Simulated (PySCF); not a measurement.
**Worked example for `ClB1Oc2ccccc2O1` (C6H4BClO2): deprotonation at atom C5**

Non-hydrogen atoms are numbered in `[Cl:1][B:2]1[O:3][c:4]2[cH:5][cH:6][cH:7][cH:8][c:9]2[O:10]1`.

Computed at PBE0-D3(BJ)/ma-def2-SVP // PBE0-D3(BJ)/def2-SVP with PySCF (density fitting, grid level 2). The prefix ma- adds one diffuse s and one diffuse p function on all atoms but H. Thermal corrections: GFN2-xTB frequencies, unscaled, ideal gas at 298.15 K and 1 bar, quasi-RRHO entropy. These were taken at the GFN2-xTB minima.

Step: `ClB1Oc2ccccc2O1` → `ClB1Oc2[c-]cccc2O1` + H⁺.

| species | charge | multiplicity | E / Eh |
| --- | --- | --- | --- |
| `ClB1Oc2ccccc2O1` | 0 | 1 | -865.662380 |
| `ClB1Oc2[c-]cccc2O1` | -1 | 1 | -865.041747 |

Thermal terms, products less reactant: Δ(H − E) = -30.79 kJ/mol, Δ(G − E) = -65.62 kJ/mol (the bare proton has no electronic energy, H = 5/2 RT). 1 Eh = 2625.50 kJ/mol.

Q: What are ΔE, ΔH and ΔG of this step?

A: ΔE = 0.620633 Eh = 1629.47 kJ/mol; ΔH = 1598.7 kJ/mol; ΔG = 1563.8 kJ/mol, all in the gas phase at 298.15 K and 1 bar. The digits show the arithmetic; the method itself can be off by 10 kJ/mol or more.

Note: structures of the anions come from def2-SVP, which lacks diffuse functions; ma-def2-SVP is a small basis, whose errors can reach tens of kJ/mol.

Cost: 3 timed runs behind this (inputs of 13 to 14 atoms) took 16 s to 4.2 min of wall time each, on one thread of Intel Xeon Platinum 8488C. The hosts were shared with other jobs.
